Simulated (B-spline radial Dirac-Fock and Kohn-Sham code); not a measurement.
X-ray scattering factor of Nb²⁴⁺

System: Nb²⁴⁺, configuration [Ne] 3s2 3p5.

Input file task.json (cfg lists n, l and occupation; rrms is the nuclear radius in fm):

```json
{"items": [{
  "Z": 41,
  "q": 24,
  "cfg": [[1, 0, 2], [2, 0, 2], [2, 1, 6], [3, 0, 2], [3, 1, 5]],
  "A": 93,
  "rrms": 4.324,
  "do": ["scatter"],
  "s": [0.0, 0.07, 0.09, 0.11, 0.13, 0.16, 0.2, 0.24, 0.29, 0.35, 0.43, 0.53, 0.64, 0.78, 0.95, 1.16, 1.41, 1.71, 2.08, 2.54, 3.09, 3.76, 4.58],
  "pz": [0, 0.1, 0.2, 0.3, 0.4, 0.5, 0.6, 0.8, 1.0, 1.2, 1.4, 1.6, 1.8, 2.0, 2.5, 3.0, 4.0, 5.0, 7.0, 10.0, 15.0, 20.0, 30.0, 40.0, 60.0, 100.0],
  "hv_scatter": [2000, 10000, 17479.3, 20000, 30000, 50000, 200000, 1000000]
}]}
```

Launch: `python xray_run.py task.json out`

Calculated with a B-spline atomic structure program, using configuration-average Dirac-Fock orbitals. f₀ is the Fourier transform of the spherical electron density, S the Waller-Hartree incoherent function, and s = sin θ/λ. The electron scattering factor follows from the Mott-Bethe formula f_e = 0.023934 Å⁻¹·(Z − f₀)/s².

```
s (Å⁻¹)      f₀       S  f_e (Å)
      0  17.000   0.000        –
   0.07  16.949   0.058  117.476
   0.09  16.916   0.096   71.163
   0.11  16.875   0.142   47.720
   0.13  16.826   0.198   34.236
   0.16  16.737   0.298   22.684
    0.2  16.593   0.460   14.604
   0.24  16.419   0.654   10.214
   0.29  16.162   0.935    7.069
   0.35  15.803   1.322    4.923
   0.43  15.248   1.905    3.333
   0.53  14.460   2.702    2.261
   0.64  13.515   3.614    1.606
   0.78  12.271   4.750    1.130
   0.95  10.817   6.007    0.800
   1.16   9.254   7.320    0.565
   1.41   7.829   8.567    0.399
   1.71   6.671   9.732    0.281
   2.08   5.736  10.863    0.195
   2.54   4.835  11.999    0.134
   3.09   3.840  13.087    0.093
   3.76   2.812  14.058    0.065
   4.58   1.977  14.830    0.045
```

f₀ starts at the number of electrons, 17, and has fallen to half at s ≈ 1.29 Å⁻¹. The sum of ⟨r²⟩ over the electrons is 1.410 bohr². For an ion f_e diverges as s goes to zero, because of the net charge.
